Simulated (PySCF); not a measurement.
Ligands exchanged one at a time, In Br-N(CH3)2. Gas-phase values, no solvent. One relaxed conformer stands for each flexible species; it need not be the lowest. Strings in code marks are SMILES.

The HOMO from two functionals at the same geometries (B3LYP-D3(BJ)/def2-SVP), both in PySCF: PBE-D3(BJ)/def2-TZVP and M06-2X/def2-TZVP. 

```
species                                                        PBE-D3(BJ)/def2-TZVP (eV)  M06-2X/def2-TZVP (eV)
-------------------------------------------------------------  -------------------------  ---------------------
0 of 3 Br replaced by N(CH3)2                                                      -7.44                  -9.96
1 of 3 Br replaced by N(CH3)2                                                      -5.39                  -7.88
2 of 3 Br replaced by N(CH3)2                                                      -4.78                  -7.31
3 of 3 Br replaced by N(CH3)2 (`C[N]([In]([N](C)C)[N](C)C)C`)                      -4.41                  -6.96
```

Over these rows, drawn at random from the members with no instability flagged (it was tested for open shells, ions and some series alone), PBE minus M06-2X: mean +2.52 eV, from +2.50 eV to +2.55 eV.
